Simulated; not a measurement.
The numbers below are computed, except where a source is named.
Species: Bh2+. Configuration: [Rn] 5f14 6d3.75 7s1 6f0.25 (fractional occupations, a model configuration).

Code: a radial shooting solver on a logarithmic mesh with Libxc functionals. Model: scalar-relativistic Kohn-Sham, MS2 meta-GGA, spin-polarised, spherical densities, finite nucleus; open shells are filled with parallel spins first (spin-orbit coupling, left out, can overturn this in heavy ions); meta-GGA in the generalised Kohn-Sham scheme; Fermi nuclear charge, rms radius 5.97 fm (estimated from 0.836 A^(1/3) + 0.57 fm).

Energy parts (eV):
total: -1128683.85
kinetic: 1439704.39
electron-nucleus: -2957554.93
Hartree: 406090.16
exchange-correlation: -16923.46

Orbitals (lengths in bohr, moments of r in powers of bohr; <r^-3> diverges for s and p1/2; r(max) is where P^2 peaks):
| orbital | occ. | eigenvalue (eV) | <r^-3> | <r^4> | <r^2> | r(max) |
|---|---|---|---|---|---|---|
| 1s up | 1 | -169972.9 | - | 8.304e-08 | 0.0001649 | 0.005934 |
| 1s down | 1 | -169972.9 | - | 8.304e-08 | 0.0001649 | 0.005934 |
| 2s up | 1 | -33871.15 | - | 0.00001042 | 0.002410 | 0.03745 |
| 2s down | 1 | -33871.07 | - | 0.00001042 | 0.002410 | 0.03745 |
| 2p up | 3 | -26245.31 | 93250 | 0.00001160 | 0.002396 | 0.03389 |
| 2p down | 3 | -26245.22 | 93250 | 0.00001160 | 0.002396 | 0.03389 |
| 3s up | 1 | -8974.366 | - | 0.0003682 | 0.01557 | 0.1076 |
| 3s down | 1 | -8974.358 | - | 0.0003682 | 0.01557 | 0.1076 |
| 3p up | 3 | -6922.625 | 24050 | 0.0005118 | 0.01807 | 0.1146 |
| 3p down | 3 | -6922.604 | 24050 | 0.0005117 | 0.01807 | 0.1146 |
| 3d up | 5 | -5551.741 | 2255 | 0.0004080 | 0.01534 | 0.09471 |
| 3d down | 5 | -5551.672 | 2255 | 0.0004080 | 0.01534 | 0.09471 |
| 4s up | 1 | -2508.841 | - | 0.006951 | 0.06988 | 0.2385 |
| 4s down | 1 | -2508.744 | - | 0.006951 | 0.06988 | 0.2386 |
| 4p up | 3 | -1843.113 | 6830 | 0.01073 | 0.08615 | 0.2630 |
| 4p down | 3 | -1843.036 | 6830 | 0.01073 | 0.08615 | 0.2630 |
| 4d up | 5 | -1319.478 | 600.5 | 0.01310 | 0.09300 | 0.2656 |
| 4d down | 5 | -1319.377 | 600.4 | 0.01310 | 0.09299 | 0.2656 |
| 4f up | 7 | -815.6877 | 140.3 | 0.01240 | 0.08549 | 0.2252 |
| 4f down | 7 | -815.5861 | 140.3 | 0.01240 | 0.08548 | 0.2252 |
| 5s up | 1 | -629.4150 | - | 0.1058 | 0.2761 | 0.4791 |
| 5s down | 1 | -629.1574 | - | 0.1058 | 0.2762 | 0.4791 |
| 5p up | 3 | -412.3777 | 1857 | 0.1868 | 0.3638 | 0.5430 |
| 5p down | 3 | -412.1649 | 1856 | 0.1867 | 0.3639 | 0.5431 |
| 5d up | 5 | -226.6246 | 141.5 | 0.3370 | 0.4772 | 0.5999 |
| 5d down | 5 | -226.4149 | 141.6 | 0.3357 | 0.4766 | 0.6000 |
| 5f up | 7 | -56.6589 | 21.43 | 1.210 | 0.8173 | 0.6861 |
| 5f down | 7 | -56.1263 | 21.66 | 1.146 | 0.8015 | 0.6854 |
| 6s up | 1 | -117.8244 | - | 2.191 | 1.243 | 0.9772 |
| 6s down | 1 | -116.7574 | - | 2.130 | 1.228 | 0.9749 |
| 6p up | 3 | -64.5791 | 315.7 | 5.752 | 1.979 | 1.191 |
| 6p down | 3 | -62.5333 | 327.0 | 5.467 | 1.932 | 1.182 |
| 6d up | 3.75 | -24.0547 | 12.80 | 29.88 | 4.302 | 1.618 |
| 6d down | 0 | -20.8004 | 13.56 | 29.30 | 4.226 | 1.587 |
| 6f up | 0.25 | -5.5591 | 0.1804 | 1929 | 34.25 | 4.610 |
| 7s up | 1 | -24.8522 | - | 71.66 | 7.071 | 2.280 |
| 7s down | 0 | -21.3263 | - | 75.00 | 7.200 | 2.285 |
| 7p up | 0 | -14.9313 | 44.31 | 233.0 | 12.64 | 3.001 |
| 7d up | 0 | -7.4359 | 1.691 | 1566 | 32.78 | 4.887 |

The highest occupied level is 6f up at -5.559 eV. The configuration is held as typed, so some empty levels lie below it. Summed over all electrons, <r^2> = 67.90 bohr^2, which gives a Langevin (diamagnetic) susceptibility term of -53.8 x 10^-6 cm^3/mol.

Run time: the run behind this took 0.35 s of wall time on one thread (processor not recorded).
